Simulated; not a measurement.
Results of a calculation; reference values are marked as such.
Problem. These are the eigenvalues of the occupied orbitals of an atom or ion with whole-number occupations (hartree). Code: a radial shooting solver on a logarithmic mesh with Libxc functionals. Model: non-relativistic Kohn-Sham, PBE, spin-unpolarised, spherical densities, point nucleus.

1s: -4667.608
2s: -828.1480
2p: -804.3196
3s: -216.3652
3p: -204.4073
3d: -182.0597
4s: -57.69369
4p: -51.94741
4d: -41.17240
4f: -26.06234
5s: -12.74312
5p: -10.35716
5d: -6.09359
6s: -1.76907
6p: -1.10878
5f: -0.96303
7s: -0.18471
7p: -0.08461

Which element is it, and in what charge state? The configuration may be excited.

Solution. Z = 103, lawrencium, charge 0: Lr in [Rn] 5f14 7s2 7p1. The list shows which subshells hold electrons but not how many an open one holds; the 1s level, -4667.6 hartree, gives Z - s = 96.6 by -(Z - s)^2/2, which with screening narrows Z to a few neighbours, and the depths of the outer levels then fix element, charge and occupations together.

The calculation behind this needed 0.16 s of wall time on one thread (processor not recorded).
